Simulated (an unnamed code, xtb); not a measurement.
# Isomers of C5H9N2O+ in order of energy

8 gas-phase structures of C5H9N2O+, from a drawn sample of its isomers (lower ones may exist). Each was relaxed with GFN2-xTB; where two conformers were screened, the lower at r2SCAN-D4/def2-SVP is listed:

A. `C[n+]1c[nH]cc1CO`, a singlet
B. `COc1c[n+](C)c[nH]1`, a singlet
C. `CCOc1c[nH+]c[nH]1`, a singlet
D. `CNc1c[n+](C)co1`, a singlet
E. `Cc1[nH]c(CO)c[nH+]1`, a singlet
F. `Cc1c(N)oc[n+]1C`, a singlet
G. `COc1[nH+]ccn1C`, a singlet
H. `Cc1[nH+]ccn1CO`, a singlet

Problem. Make a reasoned guess at their ranking by r2SCAN-D4/def2-SVP single-point energy.

Solution. Calculated order at r2SCAN-D4/def2-SVP: E (0.000), H (0.200), A (0.511), C (0.536), G (0.593), F (0.687), B (0.695), D (1.095) eV. Less than 1 kcal/mol parts A and C; F and B, so the order within those pairs means little.

Energies above the lowest of each column, in eV; the last columns are at B3LYP-D3(BJ)/def2-SVP geometries and were run for some of them only (a dash: not run or not comparable):

```json
{"structure": "E", "GFN2-xTB": "0.112", "HF/STO-3G": "0.036", "r2SCAN-D4/def2-SVP": "0.000", "B3LYP-D3(BJ)/def2-SVP": "0.000", "CCSD(T)/def2-SVP + ΔMP2/def2-TZVPP": "0.000"}
{"structure": "H", "GFN2-xTB": "0.045", "HF/STO-3G": "0.131", "r2SCAN-D4/def2-SVP": "0.200", "B3LYP-D3(BJ)/def2-SVP": "0.171", "CCSD(T)/def2-SVP + ΔMP2/def2-TZVPP": "0.164"}
{"structure": "A", "GFN2-xTB": "0.275", "HF/STO-3G": "0.467", "r2SCAN-D4/def2-SVP": "0.511", "B3LYP-D3(BJ)/def2-SVP": "0.442", "CCSD(T)/def2-SVP + ΔMP2/def2-TZVPP": "0.414"}
{"structure": "C", "GFN2-xTB": "0.384", "HF/STO-3G": "0.331", "r2SCAN-D4/def2-SVP": "0.536", "B3LYP-D3(BJ)/def2-SVP": "0.532", "CCSD(T)/def2-SVP + ΔMP2/def2-TZVPP": "–"}
{"structure": "G", "GFN2-xTB": "0.000", "HF/STO-3G": "0.000", "r2SCAN-D4/def2-SVP": "0.593", "B3LYP-D3(BJ)/def2-SVP": "0.553", "CCSD(T)/def2-SVP + ΔMP2/def2-TZVPP": "–"}
{"structure": "F", "GFN2-xTB": "0.260", "HF/STO-3G": "0.581", "r2SCAN-D4/def2-SVP": "0.687", "B3LYP-D3(BJ)/def2-SVP": "–", "CCSD(T)/def2-SVP + ΔMP2/def2-TZVPP": "–"}
{"structure": "B", "GFN2-xTB": "0.095", "HF/STO-3G": "0.271", "r2SCAN-D4/def2-SVP": "0.695", "B3LYP-D3(BJ)/def2-SVP": "–", "CCSD(T)/def2-SVP + ΔMP2/def2-TZVPP": "–"}
{"structure": "D", "GFN2-xTB": "0.395", "HF/STO-3G": "0.819", "r2SCAN-D4/def2-SVP": "1.095", "B3LYP-D3(BJ)/def2-SVP": "–", "CCSD(T)/def2-SVP + ΔMP2/def2-TZVPP": "–"}
```

CCSD(T)/def2-SVP + ΔMP2/def2-TZVPP puts E lowest of those it was run on; GFN2-xTB picks G, HF/STO-3G picks G. Some further structures that were screened fall inside this span and aren't listed. Flexible structures stand in one conformer each, not always the lowest. Frequencies (GFN2-xTB) were run for A, E, H alone. ΔMP2 is the change of the MP2 energy from the smaller to the larger basis.

Over these structures GFN2-xTB departs from r2SCAN-D4/def2-SVP by 0.236 eV on average once a common shift is removed. The r2SCAN-D4/def2-SVP energy: about 1.9 s on a shared host (unnamed code).

Hardware used for the timed runs behind this: 4 threads of Arm Neoverse V2. The machines were shared with other jobs. The unnamed code was a development build.
